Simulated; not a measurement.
Isolated molecules relaxed with PBE0-D4/def2-TZVP; ΔE leaves out vibrations. CCSD(T)/CBS adds triple-zeta CCSD(T) − MP2 to the extrapolated MP2 energy (def2 sets, frozen cores). DFT in def2-TZVPP. For Ge outer-core shells are correlated without core-valence functions, which leaves a few kJ/mol of doubt a bond. Scalar relativity is left out up to krypton. Each species was taken in one conformer, which may not be the lowest.

`CC[NH][GeH3]` + `CCC#N` → `CCC(C)C#N` + `[NH2][GeH3]`  (formal exchange of groups at a C–N bond)

| level | ΔE (kJ/mol) | difference from CCSD(T)/CBS |
| --- | --- | --- |
| B97M-V | -37.1 | 1.6 |
| PBE0-D4 | -35.1 | 3.6 |
| r2SCAN0-D4 | -37.3 | 1.4 |
| BHLYP-D4 | -33.5 | 5.2 |
| revPBE | -28.5 | 10.2 |
| r2SCAN0 | -36.4 | 2.3 |
| CAM-B3LYP | -31.3 | 7.4 |
| LC-ωPBE | -34.7 | 4.0 |
| HF/def2-SVP | -23.6 | 15.1 |
| MP2/def2-SVP | -36.1 | 2.6 |
| CCSD/def2-SVP | -30.9 | 7.8 |
| CCSD(T)/def2-SVP | -32.0 | 6.7 |
| MP2/def2-TZVPP | -42.2 | -3.5 |
| CCSD(T)/def2-TZVPP | -38.3 | 0.4 |
| HF/def2-QZVPP | -30.0 | 8.7 |
| SCS-MP2/def2-QZVPP | -38.9 | -0.2 |
| CCSD(T)/CBS | -38.7 | 0 |

Largest T1 diagnostic among the species: 0.012.

In def2-TZVPP, CCSD(T) changes the Hartree–Fock value by −8.3 kJ/mol (the triples alone add −1.1 kJ/mol) and MP2 changes it by −12.2 kJ/mol. At CCSD(T), def2-SVP lies +6.7 kJ/mol from the extrapolated value and def2-TZVPP +0.4 kJ/mol.

CCSD(T)/CBS has its own doubt, a few kJ/mol and more with outer-core shells, so smaller differences from it don't rank the levels.

Wall times of runs on species here (7 to 15 atoms): CCSD(T)/def2-SVP single point (4 runs), 1.4 to 16 s each on 2 to 4 threads, plus one NVIDIA H100 GPU for 2 of the runs; PBE0-D4/def2-TZVP vibrational analysis (4 runs), 38 s to 4.7 min each on 2 to 4 threads, plus one NVIDIA H100 GPU for 2 of the runs. They ran on AMD EPYC 7R13 or Arm Neoverse V1 (where recorded). Some hosts and some GPUs were shared, and the program was a development build.
